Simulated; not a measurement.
Saddle point of CH4Cl4Si, singlet (SiCl₄ ([Cl][Si]([Cl])([Cl])[Cl]) + CH₄ → CH₃Cl₃Si ([CH3][Si]([Cl])([Cl])[Cl]) + HCl; bonds formed: Si1–C7, Cl2–H6; bonds broken: Si1–Cl2, H6–C7), PBE0-D4/def2-TZVP structure:

```xyz
10
angstrom
Si -0.6002 0.4099 -0.6365
Cl -1.9409 -0.7895 1.0214
Cl 0.8890 1.2931 -1.8218
Cl -1.5119 2.1171 -0.0182
Cl -1.3789 -0.8281 -2.0472
H -0.2680 -0.5892 0.8385
C 0.9457 -0.3542 0.5772
H 1.0004 -0.9764 1.4853
H 1.4671 -0.8883 -0.2133
H 1.3978 0.6057 0.8146
```

Energies are electronic, without zero-point energy. Barriers and step energies count from the start structure reached by relaxing down the imaginary mode; all methods use the PBE0-D4 structures, on which another method's saddle can fall below an end. Program: an electronic-structure code. Basis: def2-TZVPP, with def2-QZVPP for the basis limit. Cores are frozen in the correlated methods. B3LYP uses VWN-RPA correlation. Extrapolation: Hartree–Fock as exp(−7.88 √X), correlation as X^−2.97.

| method | barrier (kJ/mol) | step energy (kJ/mol) |
| --- | --- | --- |
| SPW92 | 217.4 | 57.4 |
| PBE-D4 | 261.3 | 67.3 |
| BLYP-D4 | ? | 69.2 |
| r2SCAN-D4 | 280.3 | 72.5 |
| B97M-V | 302.8 | 74.3 |
| PBE0-D4 | 280.7 | 68.5 |
| B3LYP-D4 | 303.7 | 70.2 |
| r2SCAN0-D4 | ? | 72.2 |
| BHLYP-D4 | 328.2 | 72.9 |
| CAM-B3LYP-D4 | 310.7 | 68.6 |
| wB97X-V | 304.9 | 69.7 |
| wB97M-V | ? | 70.1 |
| B2PLYP | 313.5 | 73.5 |
| PBE-QIDH | 297.1 | 71.6 |
| RPA on PBE | 311.0 | 67.0 |
| HF | 399.4 | 80.9 |
| MP2 | 299.3 | 71.5 |
| CCSD | 325.5 | 68.0 |
| CCSD(T) | 310.0 | 67.3 |

Question: Fill in the withheld barriers. (Judge from chemistry; the value comes from the calculation.)

Answer: Computed: BLYP-D4 289.5; r2SCAN0-D4 292.2; wB97M-V 297.0 kJ/mol. Each is the energy of the saddle less that of the start structure, by the same method.

For comparison, the barrier by CCSD(T) at an estimated basis limit (MP2 extrapolated from triple and quadruple zeta, plus CCSD(T) − MP2 in triple zeta) is 302.3 kJ/mol.

No T1 diagnostic of these runs exceeds 0.010.

Labels in which every atom is bracketed show which atoms are joined, not bond orders.

For scale, one of the runs: CCSD(T)/def2-TZVPP, 297 basis functions, launched by `dft run in.yaml --threads 8 --pin off --events-out ev --progress --plain --max-ram 19148MiB`. The run took 11 min on 8 CPU threads of an AMD EPYC (shared host), with 8.9 GiB of host memory at its peak.
